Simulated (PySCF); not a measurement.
Members of one family of related compounds. Method: TDDFT CAM-B3LYP/def2-SVPD, vertical, gas phase, core orbitals frozen in the response (PySCF). Geometries: PBE0-D3(BJ)/def2-SVP; one conformer of each isolated species. Triplets are in the Tamm–Dancoff approximation. Relativistic effects are left out although some hold elements past zinc.

Question: Rank by computed lowest singlet excitation energy, lowest first.
A. `[C@@H]1([GeH2][CH2]C=C1)OC(F)F`
B. `OC[C@H]1C=C[CH2][GeH2]1`
C. `[C@H]1(N=C)[GeH2][CH2]C=C1`
D. `N#C[C@H]1C=C[CH2][GeH2]1`
E. `CC(=O)N[C@@H]1C=C[CH2][GeH2]1`
F. `Cl[C@H]1C=C[CH2][GeH2]1`
G. `[H]/N=C\[C@@H]1C=C[CH2][GeH2]1`
H. `[SiH3]O[C@H]1C=C[CH2][GeH2]1`

Answer: C (4.87 eV), G (5.42 eV), E (5.86 eV), F (6.00 eV), H (6.30 eV), A (6.47 eV), B (6.60 eV), D (6.84 eV).

| SMILES | S1 (eV) | f (S1) | T1 (eV) | α (au) | gap (eV) | first f ≥ 0.01 (nm) | S1 mainly |
| --- | --- | --- | --- | --- | --- | --- | --- |
| C=N[C@@H]1C=C[CH2][GeH2]1 | 4.87 | 0.004 | 4.05 | 97.1 | 8.96 | 197 | H-1→L (54%) |
| [H]/N=C\[C@@H]1C=C[CH2][GeH2]1 | 5.42 | 0.003 | 4.30 | 92.8 | 9.57 | 186 | H→L (26%) |
| CC(=O)N[C@@H]1C=C[CH2][GeH2]1 | 5.86 | 0.004 | 4.24 | 109.3 | 9.28 | 184 | H-1→L+3 (36%) |
| Cl[C@H]1C=C[CH2][GeH2]1 | 6.00 | 0.007 | 4.17 | 89.0 | 9.39 | 189 | H→L (49%) |
| [SiH3]O[C@H]1C=C[CH2][GeH2]1 | 6.30 | 0.020 | 4.28 | 105.9 | 9.44 | 197 | H→L (64%) |
| FC(F)O[C@@H]1C=C[CH2][GeH2]1 | 6.47 | 0.049 | 4.27 | 92.8 | 9.69 | 191 | H→L (44%) |
| OC[C@H]1C=C[CH2][GeH2]1 | 6.60 | 0.085 | 4.24 | 91.6 | 9.18 | 188 | H→L (68%) |
| N#C[C@H]1C=C[CH2][GeH2]1 | 6.84 | 0.065 | 4.32 | 88.3 | 9.86 | 181 | H→L (47%) |

H and L stand for HOMO and LUMO.

Time and hardware: 8 timed runs behind this (TDDFT CAM-B3LYP/def2-SVPD; inputs of 13 to 20 atoms) took 3.6 to 19 min of wall time each (median 6 min), on one thread of various Arm Neoverse processors. The hosts were shared, so the times are rough.
